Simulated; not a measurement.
# Nudged elastic band run: H₁₁NO₃Si₃

input.yaml

```yaml
crystal:
  periodic: [false, false, false]
  atoms:
    - { symbol: Si, position_ang: [-0.29859, -0.303811, 0.168013] }
    - { symbol: Si, position_ang: [-0.260367, -0.034504, 2.497947] }
    - { symbol: H, position_ang: [-1.151876, -1.084807, 3.132845] }
    - { symbol: H, position_ang: [1.123561, -0.293492, 3.033746] }
    - { symbol: H, position_ang: [-0.76076, 1.302467, 2.962533] }
    - { symbol: O, position_ang: [1.188778, -0.196257, -0.633073] }
    - { symbol: H, position_ang: [1.476585, -1.06555, -0.967522] }
    - { symbol: O, position_ang: [-1.297274, 0.909145, -0.415877] }
    - { symbol: H, position_ang: [-1.212137, 1.073702, -1.373975] }
    - { symbol: O, position_ang: [-0.789112, -1.855983, -0.27711] }
    - { symbol: H, position_ang: [-1.519836, -2.221267, 0.251683] }
    - { symbol: "N", position_ang: [1.537784, 2.100862, 1.091735] }
    - { symbol: H, position_ang: [1.964948, 1.452584, 0.417248] }
    - { symbol: Si, position_ang: [0.825113, 3.572304, 0.446503] }
    - { symbol: H, position_ang: [0.486442, 3.317113, -0.993729] }
    - { symbol: H, position_ang: [-0.414025, 3.943158, 1.214262] }
    - { symbol: H, position_ang: [1.748849, 4.768979, 0.501661] }
    - { symbol: H, position_ang: [2.105818, 2.163655, 1.94101] }
basis:
  gaussian: { orbitals: def2-SVP }
hamiltonian:
  xc: pbe
neb:
  order_check: false
  images: 5
  f_tol: 0.05
  max_iterations: 60
  final_atoms:
    - { symbol: Si, position_ang: [-0.01579013, 0.91591616, -0.14238311] }
    - { symbol: Si, position_ang: [0.45893722, -1.39062827, 3.3808925] }
    - { symbol: H, position_ang: [-0.83174309, -2.07836654, 3.05347417] }
    - { symbol: H, position_ang: [1.36200859, -1.35911014, 2.1758788] }
    - { symbol: H, position_ang: [1.1693131, -2.1612407, 4.46204926] }
    - { symbol: O, position_ang: [1.1140828, -0.26350155, -0.48059385] }
    - { symbol: H, position_ang: [1.1930121, -0.94325714, 0.21394854] }
    - { symbol: O, position_ang: [-0.84468833, 1.25284908, -1.55203076] }
    - { symbol: H, position_ang: [-0.79186959, 0.54424537, -2.21657759] }
    - { symbol: O, position_ang: [-0.93590919, 0.24076895, 1.09562688] }
    - { symbol: H, position_ang: [-1.55885984, 0.86626239, 1.50739009] }
    - { symbol: "N", position_ang: [0.56187727, 2.47971653, 0.3094265] }
    - { symbol: H, position_ang: [1.00418483, 2.58765788, 1.22612548] }
    - { symbol: Si, position_ang: [0.63143802, 3.88265013, -0.7585011] }
    - { symbol: H, position_ang: [1.33731251, 3.5896598, -2.05467388] }
    - { symbol: H, position_ang: [-0.72935172, 4.43991845, -1.07760181] }
    - { symbol: H, position_ang: [1.4104848, 4.93585817, -0.01402674] }
    - { symbol: H, position_ang: [0.21946166, 0.00889942, 3.8694766] }
  initial_path:
    images:
      - { positions_ang: [[-0.29859, -0.303811, 0.168013], [-0.260367, -0.034504, 2.497947], [-1.151876, -1.084807, 3.132845], [1.123561, -0.293492, 3.033746], [-0.76076, 1.302467, 2.962533], [1.188778, -0.196257, -0.633073], [1.476585, -1.06555, -0.967522], [-1.297274, 0.909145, -0.415877], [-1.212137, 1.073702, -1.373975], [-0.789112, -1.855983, -0.27711], [-1.519836, -2.221267, 0.251683], [1.537784, 2.100862, 1.091735], [1.964948, 1.452584, 0.417248], [0.825113, 3.572304, 0.446503], [0.486442, 3.317113, -0.993729], [-0.414025, 3.943158, 1.214262], [1.748849, 4.768979, 0.501661], [2.105818, 2.163655, 1.94101]] }
      - { positions_ang: [[-0.1957151, -0.20573914, 0.1151687], [-0.17266114, -0.01728935, 2.5250749], [-1.20460178, -0.85495527, 3.11100609], [1.08856909, -0.49723339, 3.04890696], [-0.40864816, 1.3238443, 2.99287199], [1.32443893, -0.1316395, -0.60389285], [1.62448039, -1.02804548, -0.86215789], [-1.12847227, 1.05571874, -0.46603642], [-1.39012927, 1.08510365, -1.17897299], [-0.78221847, -1.70155298, -0.36399664], [-1.42035503, -2.09882844, 0.24715192], [1.39391503, 1.96158877, 0.94899554], [1.96402185, 1.4870622, 0.70339858], [0.74260124, 3.49965524, 0.35560316], [0.32113117, 3.314049, -1.04987101], [-0.41416257, 3.91196748, 1.18407308], [1.74323298, 4.59535535, 0.38996648], [1.6684741, 1.84923683, 1.90061041]] }
      - { positions_ang: [[-0.09284019, -0.10766728, 0.0623244], [-0.08495527, -7.47e-05, 2.55220281], [-1.25732755, -0.62510353, 3.08916718], [1.05357718, -0.70097478, 3.06406792], [-0.05653632, 1.3452216, 3.02321099], [1.46009987, -0.067022, -0.57471271], [1.77237577, -0.99054096, -0.75679378], [-0.95967054, 1.20229248, -0.51619584], [-1.56812154, 1.09650529, -0.98397098], [-0.77532495, -1.54712296, -0.45088328], [-1.32087405, -1.97638988, 0.24262084], [1.25004607, 1.82231554, 0.80625607], [1.9630957, 1.5215404, 0.98954916], [0.66008949, 3.42700647, 0.26470331], [0.15582033, 3.31098501, -1.10601302], [-0.41430015, 3.88077696, 1.15388415], [1.73761696, 4.4217317, 0.27827197], [1.2311302, 1.53481865, 1.86021082]] }
      - { positions_ang: [[0.01003471, -0.00959542, 0.0094801], [0.00275059, 0.01713995, 2.57933071], [-1.31005333, -0.3952518, 3.06732827], [1.01858528, -0.90471617, 3.07922889], [0.29557552, 1.3665989, 3.05354998], [1.5957608, -0.0024045, -0.54553256], [1.92027116, -0.95303645, -0.65142966], [-0.79086881, 1.34886623, -0.56635526], [-1.7461138, 1.10790694, -0.78896897], [-0.76843142, -1.39269294, -0.53776993], [-1.22139308, -1.85395133, 0.23808976], [1.1061771, 1.68304231, 0.66351661], [1.96216955, 1.5560186, 1.27569974], [0.57757773, 3.35435771, 0.17380347], [-0.0094905, 3.30792101, -1.16215504], [-0.41443772, 3.84958644, 1.12369523], [1.73200094, 4.24810805, 0.16657745], [0.79378629, 1.22040048, 1.81981122]] }
      - { positions_ang: [[0.00142643, 0.29890844, -0.04114097], [0.1548128, -0.45211612, 2.84651798], [-1.15061658, -0.95629004, 3.06271024], [1.13305971, -1.05618083, 2.77811219], [0.58682138, 0.19065237, 3.52304974], [1.43520147, -0.08943685, -0.52388632], [1.67785147, -0.94977668, -0.36297026], [-0.80880865, 1.31686051, -0.89491376], [-1.4280324, 0.92001975, -1.26483851], [-0.82425734, -0.84820565, 0.00669568], [-1.333882, -0.94721342, 0.66118987], [0.92474382, 1.94860038, 0.54548658], [1.64284131, 1.89989836, 1.25917498], [0.59553116, 3.53045518, -0.13696472], [0.43944384, 3.40183394, -1.45966132], [-0.51940905, 4.04636378, 0.38992955], [1.62482889, 4.47735809, 0.10637605], [0.60234475, 0.81656679, 2.50303301]] }
      - { positions_ang: [[-0.00718185, 0.6074123, -0.09176204], [0.30687501, -0.9213722, 3.11370524], [-0.99117983, -1.51732829, 3.0580922], [1.24753415, -1.20764549, 2.4769955], [0.87806724, -0.98529417, 3.9925495], [1.27464213, -0.1764692, -0.50224008], [1.43543179, -0.94651691, -0.07451086], [-0.82674849, 1.2848548, -1.22347226], [-1.10995099, 0.73213256, -1.74070805], [-0.88008327, -0.30371835, 0.55116128], [-1.44637092, -0.04047551, 1.08428998], [0.74331055, 2.21415845, 0.42745654], [1.32351307, 2.24377812, 1.24265023], [0.61348459, 3.70655266, -0.44773291], [0.88837818, 3.49574687, -1.7571676], [-0.62438039, 4.24314112, -0.34383613], [1.51765685, 4.70660813, 0.04617466], [0.4109032, 0.41273311, 3.18625481]] }
      - { positions_ang: [[-0.01579013, 0.91591616, -0.14238311], [0.45893722, -1.39062827, 3.3808925], [-0.83174309, -2.07836654, 3.05347417], [1.36200859, -1.35911014, 2.1758788], [1.1693131, -2.1612407, 4.46204926], [1.1140828, -0.26350155, -0.48059385], [1.1930121, -0.94325714, 0.21394854], [-0.84468833, 1.25284908, -1.55203076], [-0.79186959, 0.54424537, -2.21657759], [-0.93590919, 0.24076895, 1.09562688], [-1.55885984, 0.86626239, 1.50739009], [0.56187727, 2.47971653, 0.3094265], [1.00418483, 2.58765788, 1.22612548], [0.63143802, 3.88265013, -0.7585011], [1.33731251, 3.5896598, -2.05467388], [-0.72935172, 4.43991845, -1.07760181], [1.4104848, 4.93585817, -0.01402674], [0.21946166, 0.00889942, 3.8694766]] }
```

Run as:

```bash
$ dft run input.yaml --threads 4 --pin off --max-ram 5120MiB --backend cpu --events-out ev --progress --plain --runs-dir out
```

Output, in part (warnings, iteration lines):

```
NEB end point (image 0): max|allowed force component| = 2.480e-2 eV/Å (the criterion of neb.relax_end_points is 1.000e-2)
NEB end point (image 6): max|allowed force component| = 2.319e-2 eV/Å (the criterion of neb.relax_end_points is 1.000e-2)
NEB iter   1: max|band force component| = 2.175e1 eV/Å  barrier→ = 15.1332 eV  barrier← = 15.7792 eV  Δτ_max = 0.1987 Å  (213 SCF iters)
NEB iter   2: max|band force component| = 8.395e0 eV/Å  barrier→ = 5.3409 eV  barrier← = 5.9869 eV  Δτ_max = 0.2000 Å  (175 SCF iters)
NEB iter   3: max|band force component| = 4.925e0 eV/Å  barrier→ = 2.3087 eV  barrier← = 2.9546 eV  Δτ_max = 0.2000 Å  (158 SCF iters)
NEB iter   4: max|band force component| = 2.915e0 eV/Å  barrier→ = 2.5694 eV  barrier← = 3.2153 eV  Δτ_max = 0.2000 Å  (163 SCF iters)
NEB iter   5: max|band force component| = 1.804e0 eV/Å  barrier→ = 2.5311 eV  barrier← = 3.1770 eV  Δτ_max = 0.2000 Å  (151 SCF iters)
NEB iter   6: max|band force component| = 1.568e0 eV/Å  barrier→ = 2.3261 eV  barrier← = 2.9720 eV  Δτ_max = 0.2000 Å  (150 SCF iters)
NEB iter   7: max|band force component| = 1.373e0 eV/Å  barrier→ = 1.9670 eV  barrier← = 2.6129 eV  Δτ_max = 0.2000 Å  (150 SCF iters)
NEB iter   8: max|band force component| = 1.359e0 eV/Å  barrier→ = 1.5728 eV  barrier← = 2.2188 eV  Δτ_max = 0.1003 Å  (153 SCF iters)
NEB iter   9: max|band force component| = 1.329e0 eV/Å  barrier→ = 1.2566 eV  barrier← = 1.9026 eV  Δτ_max = 0.1006 Å  (149 SCF iters)
NEB iter  10: max|band force component| = 1.523e0 eV/Å  barrier→ = 0.7818 eV  barrier← = 1.4277 eV  Δτ_max = 0.0506 Å  (148 SCF iters)
NEB iter  11: max|band force component| = 1.080e0 eV/Å  barrier→ = 0.5653 eV  barrier← = 1.2112 eV  Δτ_max = 0.1010 Å  (147 SCF iters)
NEB iter  12: max|band force component| = 6.211e-1 eV/Å  barrier→ = 0.4348 eV  barrier← = 1.0807 eV  Δτ_max = 0.2000 Å  (146 SCF iters)
NEB iter  13: max|band force component| = 7.807e-1 eV/Å  barrier→ = 0.3188 eV  barrier← = 0.9647 eV  Δτ_max = 0.1007 Å  (150 SCF iters)
NEB iter  14: max|band force component| = 6.372e-1 eV/Å  barrier→ = 0.2923 eV  barrier← = 0.9383 eV  Δτ_max = 0.1002 Å  (147 SCF iters)
NEB iter  15: max|band force component| = 4.945e-1 eV/Å  barrier→ = 0.3275 eV  barrier← = 0.9734 eV  CI = image 2  Δτ_max = 0.0984 Å  (146 SCF iters)
NEB iter  16: max|band force component| = 1.310e0 eV/Å  barrier→ = 0.4406 eV  barrier← = 1.0865 eV  CI = image 2  Δτ_max = 0.0502 Å  (147 SCF iters)
NEB iter  17: max|band force component| = 1.639e0 eV/Å  barrier→ = 0.5038 eV  barrier← = 1.1497 eV  CI = image 2  Δτ_max = 0.1002 Å  (146 SCF iters)
NEB iter  18: max|band force component| = 1.833e0 eV/Å  barrier→ = 0.5783 eV  barrier← = 1.2243 eV  CI = image 2  Δτ_max = 0.2000 Å  (147 SCF iters)
NEB iter  19: max|band force component| = 1.980e0 eV/Å  barrier→ = 0.7024 eV  barrier← = 1.3483 eV  CI = image 2  Δτ_max = 0.1991 Å  (146 SCF iters)
NEB iter  20: max|band force component| = 2.060e0 eV/Å  barrier→ = 0.7895 eV  barrier← = 1.4354 eV  CI = image 2  Δτ_max = 0.1997 Å  (146 SCF iters)
NEB iter  21: max|band force component| = 2.070e0 eV/Å  barrier→ = 0.8527 eV  barrier← = 1.4986 eV  CI = image 2  Δτ_max = 0.1994 Å  (145 SCF iters)
NEB iter  22: max|band force component| = 1.974e0 eV/Å  barrier→ = 0.9046 eV  barrier← = 1.5506 eV  CI = image 2  Δτ_max = 0.1990 Å  (146 SCF iters)
NEB iter  23: max|band force component| = 1.882e0 eV/Å  barrier→ = 0.9696 eV  barrier← = 1.6155 eV  CI = image 2  Δτ_max = 0.1996 Å  (145 SCF iters)
NEB iter  24: max|band force component| = 1.845e0 eV/Å  barrier→ = 1.0351 eV  barrier← = 1.6810 eV  CI = image 2  Δτ_max = 0.2000 Å  (147 SCF iters)
NEB iter  25: max|band force component| = 1.666e0 eV/Å  barrier→ = 1.0686 eV  barrier← = 1.7146 eV  CI = image 2  Δτ_max = 0.1992 Å  (145 SCF iters)
NEB iter  26: max|band force component| = 1.721e0 eV/Å  barrier→ = 1.1357 eV  barrier← = 1.7816 eV  CI = image 2  Δτ_max = 0.2000 Å  (147 SCF iters)
NEB iter  27: max|band force component| = 1.741e0 eV/Å  barrier→ = 1.1457 eV  barrier← = 1.7916 eV  CI = image 2  Δτ_max = 0.1946 Å  (144 SCF iters)
NEB iter  28: max|band force component| = 1.783e0 eV/Å  barrier→ = 1.0832 eV  barrier← = 1.7292 eV  CI = image 2  Δτ_max = 0.1934 Å  (147 SCF iters)
NEB iter  29: max|band force component| = 1.720e0 eV/Å  barrier→ = 0.9286 eV  barrier← = 1.5745 eV  CI = image 2  Δτ_max = 0.1943 Å  (146 SCF iters)
NEB iter  30: max|band force component| = 2.229e0 eV/Å  barrier→ = 1.0102 eV  barrier← = 1.6561 eV  CI = image 2  Δτ_max = 0.0979 Å  (149 SCF iters)
NEB iter  31: max|band force component| = 2.097e0 eV/Å  barrier→ = 0.9054 eV  barrier← = 1.5514 eV  CI = image 2  Δτ_max = 0.1966 Å  (147 SCF iters)
NEB iter  32: max|band force component| = 1.849e0 eV/Å  barrier→ = 0.7013 eV  barrier← = 1.3473 eV  CI = image 2  Δτ_max = 0.2000 Å  (144 SCF iters)
NEB iter  33: max|band force component| = 1.184e0 eV/Å  barrier→ = 0.4493 eV  barrier← = 1.0953 eV  CI = image 2  Δτ_max = 0.1999 Å  (144 SCF iters)
NEB iter  34: max|band force component| = 7.885e-1 eV/Å  barrier→ = 0.3213 eV  barrier← = 0.9672 eV  CI = image 2  Δτ_max = 0.2000 Å  (152 SCF iters)
NEB iter  35: max|band force component| = 1.295e0 eV/Å  barrier→ = 0.2640 eV  barrier← = 0.9100 eV  CI = image 2  Δτ_max = 0.1016 Å  (157 SCF iters)
NEB iter  36: max|band force component| = 1.407e0 eV/Å  barrier→ = 0.2730 eV  barrier← = 0.9189 eV  CI = image 2  Δτ_max = 0.0997 Å  (150 SCF iters)
NEB iter  37: max|band force component| = 8.585e-1 eV/Å  barrier→ = 0.2581 eV  barrier← = 0.9040 eV  CI = image 2  Δτ_max = 0.1770 Å  (135 SCF iters)
NEB iter  38: max|band force component| = 8.719e-1 eV/Å  barrier→ = 0.2816 eV  barrier← = 0.9275 eV  CI = image 2  Δτ_max = 0.1991 Å  (147 SCF iters)
NEB iter  39: max|band force component| = 1.145e0 eV/Å  barrier→ = 0.3619 eV  barrier← = 1.0078 eV  CI = image 2  Δτ_max = 0.2000 Å  (149 SCF iters)
NEB iter  40: max|band force component| = 1.248e0 eV/Å  barrier→ = 0.4632 eV  barrier← = 1.1092 eV  CI = image 2  Δτ_max = 0.1176 Å  (149 SCF iters)
NEB iter  41: max|band force component| = 1.399e0 eV/Å  barrier→ = 0.4996 eV  barrier← = 1.1455 eV  CI = image 2  Δτ_max = 0.0971 Å  (149 SCF iters)
NEB iter  42: max|band force component| = 1.435e0 eV/Å  barrier→ = 0.5335 eV  barrier← = 1.1794 eV  CI = image 2  Δτ_max = 0.2000 Å  (141 SCF iters)
NEB iter  43: max|band force component| = 1.098e0 eV/Å  barrier→ = 0.3766 eV  barrier← = 1.0226 eV  CI = image 2  Δτ_max = 0.1280 Å  (146 SCF iters)
NEB iter  44: max|band force component| = 1.342e0 eV/Å  barrier→ = 0.4176 eV  barrier← = 1.0636 eV  CI = image 2  Δτ_max = 0.2000 Å  (135 SCF iters)
NEB iter  45: max|band force component| = 1.516e0 eV/Å  barrier→ = 0.4635 eV  barrier← = 1.1094 eV  CI = image 2  Δτ_max = 0.1111 Å  (130 SCF iters)
NEB iter  46: max|band force component| = 1.508e0 eV/Å  barrier→ = 0.4937 eV  barrier← = 1.1396 eV  CI = image 2  Δτ_max = 0.1979 Å  (140 SCF iters)
NEB iter  47: max|band force component| = 1.419e0 eV/Å  barrier→ = 0.4918 eV  barrier← = 1.1377 eV  CI = image 2  Δτ_max = 0.1996 Å  (141 SCF iters)
NEB iter  48: max|band force component| = 1.114e0 eV/Å  barrier→ = 0.3469 eV  barrier← = 0.9929 eV  CI = image 2  Δτ_max = 0.0925 Å  (148 SCF iters)
NEB iter  49: max|band force component| = 1.207e0 eV/Å  barrier→ = 0.3979 eV  barrier← = 1.0438 eV  CI = image 2  Δτ_max = 0.0999 Å  (137 SCF iters)
NEB iter  50: max|band force component| = 1.197e0 eV/Å  barrier→ = 0.4145 eV  barrier← = 1.0604 eV  CI = image 2  Δτ_max = 0.0887 Å  (142 SCF iters)
NEB iter  51: max|band force component| = 1.192e0 eV/Å  barrier→ = 0.4152 eV  barrier← = 1.0611 eV  CI = image 2  Δτ_max = 0.1977 Å  (128 SCF iters)
NEB iter  52: max|band force component| = 1.209e0 eV/Å  barrier→ = 0.4147 eV  barrier← = 1.0607 eV  CI = image 2  Δτ_max = 0.1975 Å  (146 SCF iters)
NEB iter  53: max|band force component| = 1.194e0 eV/Å  barrier→ = 0.4281 eV  barrier← = 1.0741 eV  CI = image 2  Δτ_max = 0.1970 Å  (145 SCF iters)
NEB iter  54: max|band force component| = 1.238e0 eV/Å  barrier→ = 0.4451 eV  barrier← = 1.0910 eV  CI = image 2  Δτ_max = 0.0624 Å  (146 SCF iters)
NEB iter  55: max|band force component| = 1.264e0 eV/Å  barrier→ = 0.5060 eV  barrier← = 1.1519 eV  CI = image 2  Δτ_max = 0.0312 Å  (137 SCF iters)
NEB iter  56: max|band force component| = 1.280e0 eV/Å  barrier→ = 0.5035 eV  barrier← = 1.1494 eV  CI = image 2  Δτ_max = 0.0625 Å  (144 SCF iters)
NEB iter  57: max|band force component| = 1.309e0 eV/Å  barrier→ = 0.5080 eV  barrier← = 1.1540 eV  CI = image 2  Δτ_max = 0.1236 Å  (149 SCF iters)
NEB iter  58: max|band force component| = 1.401e0 eV/Å  barrier→ = 0.5096 eV  barrier← = 1.1555 eV  CI = image 2  Δτ_max = 0.2000 Å  (147 SCF iters)
NEB iter  59: max|band force component| = 1.503e0 eV/Å  barrier→ = 0.5306 eV  barrier← = 1.1765 eV  CI = image 2  Δτ_max = 0.1997 Å  (148 SCF iters)
NEB iter  60: max|band force component| = 1.568e0 eV/Å  barrier→ = 0.5508 eV  barrier← = 1.1967 eV  CI = image 2  Δτ_max = 0.1968 Å  (146 SCF iters)
Error: NEB band did not converge after 60 iterations: max|band force component| = 1.57e0 eV/Å (threshold 5.0e-2); raise `neb.max_iterations` in a new run, which can start from the last band evaluated (`neb.initial_path`, with `crystal.atoms` and `neb.final_atoms` set to its first and last images), …
```

It did not converge within its limit. The band didn't meet its force threshold, so its energies are provisional: the largest band force was still 1.57 eV/Å, and over the last iterations the top moved between 0.51 and 0.55 eV. Neighbouring images lie up to 3.6 Å apart, so the band is torn or far too coarse. The orbitals stay closed-shell, which can raise the energy where a bond breaks towards radicals; this wasn't checked here.

Final band (atoms are numbered from 1 in the order of the input):

| image | path coordinate (Å) | energy (kJ/mol) | Si1–Si2 (Å) | N12–H18 (Å) | Si1–N12 (Å) |
| --- | --- | --- | --- | --- | --- |
| 0 | 0.00 | 0.0 | 2.35 | 1.02 | 3.16 |
| 1 | 3.55 | 5.0 | 2.37 | 1.03 | 2.24 |
| 2 | 7.11 | 53.1 | 2.35 | 1.03 | 2.40 |
| 3 | 10.60 | -6.1 | 3.84 | 2.27 | 1.73 |
| 4 | 14.10 | -51.3 | 4.25 | 3.02 | 1.72 |
| 5 | 17.59 | -60.0 | 4.30 | 3.17 | 1.72 |
| 6 | 21.08 | -62.3 | 4.24 | 4.35 | 1.73 |

The run took 13 min on 4 threads of Arm Neoverse V1, with other jobs on the host, peak memory 0.25 GiB.
